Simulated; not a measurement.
Two members of one family ((AlE)4 cubane), computed with an electronic-structure code in the gas phase. Binding counts from free atoms in the multiplicity of their measured ground term, without zero-point energy. A dash marks a value that wasn't run or was left out as unsound. The structures are stationary points that may keep the symmetry of their start. Remarks come from the PBE and PBE0 runs and from stability tests at other levels; not every state was tested. HOMO above LUMO (over both spins in singlets and doublets, within one spin in higher multiplets; at PBE or PBE0), or a gap under 0.15 eV within one spin, warns that the state may not be the lowest or that an electron is smeared out.

First: (ClAlNH)4 cubane (singlet, charge 0, PBE-D4/def2-SVP geometry).

```csv
atom,x (Å),y (Å),z (Å)
Al1,0.2244,1.6615,0.0449
Cl2,0.5088,3.7552,0.1005
N3,1.6213,0.3512,-0.2389
Al4,0.4853,-0.5903,-1.4936
Cl5,1.0970,-1.3330,-3.3749
N6,-0.9120,0.7196,-1.2086
Al7,-1.6228,-0.3512,0.2392
Cl8,-3.6670,-0.7943,0.5410
N9,-0.4851,0.5893,1.4917
Al10,0.9129,-0.7207,1.2100
Cl11,2.0623,-1.6276,2.7331
N12,-0.2246,-1.6598,-0.0443
H13,2.6125,0.5664,-0.3852
H14,-1.4693,1.1600,-1.9475
H15,-0.7818,0.9499,2.4050
H16,-0.3617,-2.6761,-0.0724
```

| level | HOMO (eV) | LUMO (eV) | gap (eV) | vertical triplet (eV) | binding per atom (eV) |
| --- | --- | --- | --- | --- | --- |
| PBE-D4/def2-SVP | -7.04 | -1.87 | 5.18 | 5.15 | 4.21 |
| PBE0-D4/def2-SVP | -8.49 | -1.10 | 7.39 | 6.07 | 4.14 |

Remarks: gap within one spin near zero at PBE or PBE0 (triplet).

Second: (MeAlAsH)4 cubane (singlet, charge 0, PBE-D4/def2-SVP geometry).

```xyz
28

Al   -0.367    1.738   -1.351
C    -0.690    3.271   -2.538
As   -1.386    1.361    0.934
Al   -1.924   -1.050    0.389
C    -3.614   -1.988    0.740
As   -0.830   -0.695   -1.865
Al    1.431   -1.400   -0.973
C     2.695   -2.643   -1.818
As    1.858    1.024   -0.382
Al    0.856    0.726    1.922
C     1.611    1.353    3.623
As    0.352   -1.673    1.299
H    -1.764    3.346   -2.807
H    -0.393    4.222   -2.049
H    -0.108    3.174   -3.478
H    -2.361    2.323    1.596
H    -4.460   -1.503    0.211
H    -3.558   -3.044    0.400
H    -3.846   -1.992    1.825
H    -1.418   -1.185   -3.180
H     3.010   -2.277   -2.817
H     3.605   -2.765   -1.196
H     2.235   -3.645   -1.951
H     3.171    1.741   -0.655
H     0.956    1.075    4.474
H     2.611    0.905    3.801
H     1.727    2.457    3.628
H     0.602   -2.859    2.217
```

**Question.** Estimate the same table for the second.

**Answer.** 
| level | HOMO (eV) | LUMO (eV) | gap (eV) | vertical triplet (eV) | binding per atom (eV) |
| --- | --- | --- | --- | --- | --- |
| PBE-D4/def2-SVP | -5.24 | -2.22 | 3.02 | 2.98 | 3.51 |
| PBE0-D4/def2-SVP | -6.21 | -1.55 | 4.66 | – | 3.48 |

Remarks: gap within one spin near zero at PBE or PBE0 (triplet).

Timing: 14 timed runs behind this (inputs of 16 to 28 atoms) took 4.7 s to 2.3 min of wall time each (median 19 s), on 4 threads of AMD EPYC 9B45 or Arm Neoverse V1. Of these: PBE-D4/def2-SVP relaxation (2 runs), 14 to 18 s each; PBE-D4/def2-SVP single point (6 runs), 4.7 to 38 s each; PBE0-D4/def2-SVP single point (5 runs), 8.5 s to 2.3 min each. Launch command: `dft run in.yaml --threads 4 --pin off --events-out ev --progress --plain --max-ram 6963MiB`. This isn't a like-for-like benchmark. The hosts were shared, so the times are rough. The program was a development build.
